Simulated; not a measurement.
Tc IV, configuration [Ar] 3d10 4s1 4p6 4d4 4f1 (not the ground configuration). All-electron calculation, scalar-relativistic Kohn-Sham, AM05, spin-polarised, spherical densities, point nucleus; open shells are filled with parallel spins first (spin-orbit coupling, left out, can overturn this in heavy ions). Program: a radial shooting solver on a logarithmic mesh with Libxc functionals.

X-ray form factor f0, the Fourier transform of the density (f0(0) = 40):

sin(theta)/lambda (1/angstrom)  f0 (electrons)
0.05                                    39.369
0.1                                     37.781
0.15                                    35.731
0.2                                     33.498
0.25                                    31.228
0.3                                     29.039
0.4                                     25.230
0.5                                     22.293
0.6                                     20.026
0.8                                     16.476
1                                       13.451
1.25                                    10.338
1.5                                      8.157
2                                        5.947

Timing: the run behind this took 0.39 s of wall time on one thread (processor not recorded).
